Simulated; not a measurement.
Start from `B[SiH](F)S` and change one atom or group to get `B[SiH](O)F`.

PBE0-D4/def2-TZVP geometries, multiplicity 1. Each molecule was computed in one conformer, which needn't be the lowest.

```
                                          property  `B[SiH](F)S`
              HOMO–LUMO gap (PBE0/def2-TZVPP) / eV          6.85
                HOMO energy (PBE0/def2-TZVPP) / eV         -7.49
                LUMO energy (PBE0/def2-TZVPP) / eV         -0.64
    zero-point energy (PBE0-D4/def2-TZVP) / kJ/mol         112.8
size of the dipole moment (ωB97M-V/def2-TZVPP) / D          1.03
             HOMO–LUMO gap (B3LYP/def2-TZVPP) / eV          6.43
```

Question: Give the same properties after the change, and the shifts. (Estimate.)

Answer: Computed: 
| property | `B[SiH](O)F` | shift |
| --- | --- | --- |
| HOMO–LUMO gap (PBE0/def2-TZVPP) / eV | 5.54 | -1.31 |
| HOMO energy (PBE0/def2-TZVPP) / eV | -8.28 | -0.79 |
| LUMO energy (PBE0/def2-TZVPP) / eV | -2.74 | -2.10 |
| zero-point energy (PBE0-D4/def2-TZVP) / kJ/mol | 120.9 | 8.1 |
| size of the dipole moment (ωB97M-V/def2-TZVPP) / D | 1.86 | 0.83 |
| HOMO–LUMO gap (B3LYP/def2-TZVPP) / eV | 5.14 | -1.29 |

With PBE0 the HOMO falls by 0.79 eV and the LUMO falls by 2.10 eV, so the gap narrows by about 1.31 eV. PBE moves the HOMO by -0.55 eV and ωB97M-V by -0.92 eV. Dipoles are sizes alone; their direction can turn.

B3LYP here is the variant with VWN-RPA as its local correlation; programs differ in this.

Wall times of runs on species here (8 atoms): PBE0-D4/def2-TZVPP single point (2 runs), 2.7 to 3 s each; B97M-V/def2-TZVPP single point (2 runs), 8 to 11 s each; wB97M-V/def2-TZVPP single point (2 runs), 9.5 to 11 s each; PBE0-D4/def2-TZVP relaxation (2 runs), 24 to 45 s each; PBE0-D4/def2-TZVP vibrational analysis (2 runs), 91 to 92 s each. They ran on 2 threads of AMD EPYC 7B13 or Arm Neoverse V1. The hosts were shared with other jobs. The program was a development build.
